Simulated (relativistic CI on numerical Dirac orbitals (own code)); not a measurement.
**Db⁶³⁺: sensitivity of the levels to the model**

Base calculation: Dirac-Coulomb-Breit CI, orbitals from a KLI potential per configuration, a model potential for QED, unscaled Slater integrals.

Configuration list (outside the closed core [Ar] 3d10): 4s²4p⁶4d⁶, 4s²4p⁶4d⁵4f, 4s²4p⁵4d⁷, 4s²4p⁴4d⁸, 4s4p⁶4d⁷, 4s4p⁶4d⁶4f, 4p⁶4d⁸, 4s²4p⁶4d⁵5s, 4s4p⁵4d⁸, 4s²4p⁶4d⁵5d, 4s²4p⁴4d⁷5s, 4s²4p⁶4d⁴5s², 4s²4p⁶4d⁵6s, 4s4p⁶4d⁶5s, 4p⁶4d⁷5s, 4s4p⁶4d⁵5s². Levels of other configurations are missing.

The lowest level and the first level of each name with at least 55 % of one term (blank where a level has no safe partner in the second run):

```tsv
Level	Base (eV)	Shift (eV)
4s²4p⁶4d⁶ ³F4	0.000	0.000
4s²4p⁶4d⁶ ³P0	17.790	+1.333
4s²4p⁶4d⁶ ³G5	113.404	-0.647
4s²4p⁶4d⁶ ³H6	113.881	-0.880
4s²4p⁶4d⁶ ³P1	127.853	+0.493
4s²4p⁶4d⁶ ³F3	128.909	+0.357
4s²4p⁶4d⁶ ⁵D2	217.559	-0.350
4s²4p⁶4d⁶ ⁵D0	218.950	-0.211
4s²4p⁶4d⁶ ³H5	225.145	-0.802
4s²4p⁶4d⁶ ¹I6	227.752	-1.004
4s²4p⁶4d⁶ ¹S0	265.543	+1.435
4s²4p⁵4d⁷ ³P°0	402.550	+1.871
```

At this charge energies of transitions that change n are usually good to better than 1 %, and those within a shell (Δn = 0) to a few per cent.

One thing was changed in a second run, which moved the levels as shown. Which?
A. Breit term removed
B. QED terms removed
C. configuration mixing switched off
D. P86 correlation estimate

C. Configuration mixing switched off. Without mixing, levels that were pushed by configurations of the same parity and J return to their single-configuration places.

LS names give the leading component of a level, which can be under half, so a name can repeat, a term be missing and a line seem to break the LS rules.

Timing: two timed runs behind this needed 1.3 s of wall time each, on one thread (processor not recorded).
